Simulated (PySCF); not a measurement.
Spectra and structures to be paired. Method used: PySCF 2.14.0, density-fitted response routines, TDDFT wB97X-D/def2-SVPD, vertical, gas phase, core orbitals frozen in the response. Geometries: GFN2-xTB; one conformer of each isolated species. Triplets are in the Tamm–Dancoff approximation.

A. `C=C1C[Si@@H]([SiH3])[Si@@H]1Cl`
B. `O=CCS[SiH2][SiH2][SiH3]`
C. `C=CO[Si@@H]([SiH3])S[SiH3]`

Lowest singlet levels (six at most, fewer where fewer were computed) with oscillator strengths:

1. 236 nm (f 0.009); 213 nm (f 0.010); 211 nm (f 0.001); 196 nm (f 0.011); 191 nm (f 0.004); 185 nm (f 0.029); T1 4.57 eV
2. 288 nm (f 0.009); 239 nm (f 0.030); 215 nm (f 0.003); 195 nm (f 0.021); 186 nm (f 0.106); 184 nm (f 0.034); T1 3.76 eV
3. 238 nm (f 0.066); 217 nm (f 0.015); 211 nm (f 0.162); 197 nm (f 0.105); 193 nm (f 0.062); 187 nm (f 0.068); T1 3.93 eV

Question: Which spectrum belongs to which structure?

Answer: 1 = C, 2 = B, 3 = A.
- A: S1 at 5.21 eV, HOMO→LUMO (74%), HOMO-1→LUMO (13%); Löwdin shares by element: HOMO silicon 35% or more, carbon 33% or more (atoms not listed hold the other 32%); LUMO silicon 32% or more, carbon 31% or more (atoms not listed hold the other 37%); HOMO -9.30 and LUMO 0.32 eV.
- B: S1 at 4.31 eV, HOMO→LUMO (37%), HOMO-1→LUMO (29%), HOMO-1→LUMO+1 (11%); Löwdin shares by element: HOMO sulfur 54%, oxygen 13%, carbon 10% or more, silicon 7% or more (atoms not listed hold the other 16%); LUMO carbon 21% or more, sulfur 16%, oxygen 16%, silicon 10% or more (atoms not listed hold the other 36%); HOMO -8.96 and LUMO 0.50 eV.
- C: S1 at 5.26 eV, HOMO→LUMO (95%); Löwdin shares by element: HOMO sulfur 62%, silicon 24%; LUMO silicon 58%, sulfur 15% (atoms not listed hold the other 27%); HOMO -8.91 and LUMO 0.74 eV.
A and C have S1 within 0.06 eV of each other; their strongest listed levels stand at 5.88 eV (f 0.162) and 6.72 eV (f 0.029).

Cost: 3 timed runs behind this (TDDFT wB97X-D/def2-SVPD; inputs of 16 to 17 atoms) took 1.7 to 2.2 min of wall time each, on one thread of Arm Neoverse N1. The hosts were shared, so the times are rough.
